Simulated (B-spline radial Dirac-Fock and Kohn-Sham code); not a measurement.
# Electron momentum distribution of Rf⁹⁰⁺: Compton profiles

System: the Rf⁹⁰⁺ ion in the configuration [Ne] 3s2 3p2 (predicted ground configuration).

The run's input, task.json:

```json
{"items": [{
  "Z": 104,
  "q": 90,
  "cfg": [[1, 0, 2], [2, 0, 2], [2, 1, 6], [3, 0, 2], [3, 1, 2]],
  "A": 267,
  "rrms": 5.9532,
  "do": ["scatter"],
  "s": [0.0, 0.05, 0.06, 0.08, 0.1, 0.12, 0.15, 0.19, 0.24, 0.3, 0.38, 0.47, 0.59, 0.74, 0.93, 1.17, 1.47, 1.84, 2.31, 2.9, 3.63, 4.56, 5.71],
  "pz": [0, 0.1, 0.2, 0.3, 0.4, 0.5, 0.6, 0.8, 1.0, 1.2, 1.4, 1.6, 1.8, 2.0, 2.5, 3.0, 4.0, 5.0, 7.0, 10.0, 15.0, 20.0, 30.0, 40.0, 60.0, 100.0],
  "hv_scatter": [1000, 2000, 17479.3, 20000, 30000, 50000, 500000, 1000000]
}]}
```

Run with: `python xray_run.py task.json out`

The computed values come from a radial atomic solver: the impulse approximation on Dirac-Fock densities. pz is in atomic units of momentum; subshell profiles are per electron, for a selection of subshells; open shells are spread over both j values by their weights.

```tsv
pz	J total	J 1s1/2	J 2p3/2	J 3s1/2	J 3p3/2
0	0.2714	0.00602	0.0130	0.0440	0.0290
0.8	0.2708	0.00602	0.0130	0.0437	0.0290
1	0.2704	0.00602	0.0130	0.0436	0.0290
1.2	0.2700	0.00602	0.0130	0.0434	0.0290
1.4	0.2695	0.00602	0.0130	0.0432	0.0290
1.6	0.2690	0.00602	0.0130	0.0429	0.0290
1.8	0.2683	0.00601	0.0130	0.0426	0.0290
2	0.2676	0.00601	0.0130	0.0423	0.0290
2.5	0.2656	0.00601	0.0130	0.0414	0.0290
3	0.2631	0.00601	0.0130	0.0403	0.0290
4	0.2569	0.00600	0.0130	0.0377	0.0288
5	0.2493	0.00599	0.0129	0.0345	0.0285
7	0.2308	0.00596	0.0129	0.0274	0.0272
10	0.1991	0.00591	0.0128	0.0171	0.0234
15	0.1504	0.00577	0.0123	0.00662	0.0139
20	0.1168	0.00558	0.0112	0.00399	0.00607
30	0.07694	0.00511	0.00811	0.00342	0.00169
40	0.04958	0.00454	0.00501	0.00160	0.00157
60	0.02086	0.00336	0.00155	0.000186	0.000683
100	0.006121	0.00163	0.000156	0.000111	6.83e-05
```

J(0) = 0.2714. The 3s1/2 subshell gives the largest part, 32 %.

Mean momentum ⟨p⟩ by subshell (a.u.): 1s1/2 145, 2s1/2 51.9, 2p1/2 66.2, 2p3/2 48.5, 3s1/2 27.0, 3p1/2 31.8, 3p3/2 26.7.
